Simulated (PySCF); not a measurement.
From orbital energies to the Hartree-Fock energy

System: dimethylacetylene (C₄H₆), singlet, at a GFN2-xTB geometry. Level: HF/def2-SV(P) (PySCF). Sums are taken with unrounded values, so a last digit can differ.

Occupied orbital energies (Eh, each doubly occupied): -11.23813, -11.23809, -11.21764, -11.21386, -1.05378, -0.99526, -0.90618, -0.64872, -0.59987, -0.59600, -0.59600, -0.57839, -0.57839, -0.36442, -0.36442. One-electron energy -406.61474 Eh, nuclear repulsion 100.71647 Eh.

Question: Work out the total energy, and say why twice the sum of orbital energies isn't the electronic energy.

Answer: Twice the sum of the occupied levels is -104.37830 Eh. It holds the one-electron energy once and the electron-electron energy twice, since each pair is counted from both sides: 2Σε = E1 + 2 E2. So E2 = (-104.37830 - (-406.61474))/2 = 151.11822 Eh, and E = E1 + E2 + E_nuc = -154.78006 Eh. PySCF's converged energy is -154.78006 Eh.
